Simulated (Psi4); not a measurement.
HOSi, charge +1, singlet, at a GFN2-xTB geometry (a state made from the parent by changing its charge).

Input for Psi4:
```
memory 2 GB

molecule {
1 1
  O    -0.00000000   -0.00000000   -1.02917939
  Si    0.00000000    0.00000000    0.45228432
  H     0.00000000    0.00000000    1.90145462
}

set basis def2-svp

energy('ccsd')
print_variables()
```

Problem. Predict the total energy from CCSD/def2-SVP run with Psi4 1.11.

Solution. -728.273669 Ry

Problem. What is the computed number of basis functions (CCSD/def2-SVP)?

Solution. 37

Problem. Predict the MP2 correlation energy from CCSD/def2-SVP.

Solution. -0.2912 Eh

Problem. Predict the coupled-cluster correlation energy (without the perturbative part) from CCSD/def2-SVP.

Solution. -0.2935 Eh

Problem. Give the nuclear repulsion energy at the level CCSD/def2-SVP.

Solution. 46.5630 Eh
